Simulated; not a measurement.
Reactions of C₃H₅FZn (`FC1C[CH]1[ZnH]`).

Computed with an electronic-structure code on PBE0-D4/def2-TZVP structures; ΔE is electronic, products minus reactants. CCSD(T)/CBS adds triple-zeta CCSD(T) − MP2 to the extrapolated MP2 energy (def2 sets, frozen cores). This one scheme is used for every species. Functionals use def2-TZVPP. Scalar relativity is left out up to krypton. One conformer a species, not always the lowest.

```tsv
reaction	CCSD(T)/CBS(def2) (kcal/mol)
`F[C@H]1C[C@@H]1[ZnH]` + H₂ → `FC1CC1` + `[ZnH2]`	-7.2
`F[C@H]1C[C@@H]1[ZnH]` → `C/C=[C](/F)[ZnH]`	?
`F[C@H]1C[C@@H]1[ZnH]` + `C[SiH2]O` → `C[SiH2][O][ZnH]` + `FC1CC1`	-22.7
`F[C@H]1C[C@@H]1[ZnH]` + `C[SiH2]O` → `O[SiH2][CH2][ZnH]` + `FC1CC1`	-5.9
```

Problem. Fill in the missing values. (Estimate.)

Solution. Computed: `F[C@H]1C[C@@H]1[ZnH]` → `C/C=[C](/F)[ZnH]`: -10.9 kcal/mol.

Largest T1 diagnostic: 0.016, for `[ZnH2]`.

Wall-clock times of runs on species here: PBE0-D4/def2-TZVP vibrational analysis (7 runs), 0.15 s to 2.4 min each. They ran on 2 to 4 threads of AMD EPYC 7R13 or Intel Xeon at 2.6 GHz (where recorded), plus one NVIDIA H100 GPU for one of the runs. Some shared hosts and GPUs; development build.
